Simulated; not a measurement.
Results of a calculation; reference values are marked as such.
Removal energies from the astatine ion At+, [Hg] 6p4, by Delta-SCF beside the eigenvalue of the level emptied. Level of theory: scalar-relativistic Kohn-Sham, PBEsol, spin-polarised, spherical densities, finite nucleus; Fermi nuclear charge, rms radius of each element as measured or else 0.836 A^(1/3) + 0.57 fm (a radial shooting solver on a logarithmic mesh with Libxc functionals). Open shells are filled with parallel spins first.

[
 {"removed from": "6p", "final configuration": "[Hg] 6p3", "Delta-SCF (eV)": "17.626", "-eigenvalue (eV)": "13.725"},
 {"removed from": "6s", "final configuration": "[Xe] 4f14 5d10 6s1 6p4", "Delta-SCF (eV)": "32.064", "-eigenvalue (eV)": "27.239"},
 {"removed from": "5d", "final configuration": "[Xe] 4f14 5d9 6s2 6p4", "Delta-SCF (eV)": "55.608", "-eigenvalue (eV)": "48.385"},
 {"removed from": "5p", "final configuration": "[Kr] 4d10 4f14 5s2 5p5 5d10 6s2 6p4", "Delta-SCF (eV)": "133.96", "-eigenvalue (eV)": "125.68"}
]

Run times: 5 timed runs behind this took 0.38 to 0.39 s of wall time each (median 0.39 s), on one thread (processor not recorded).
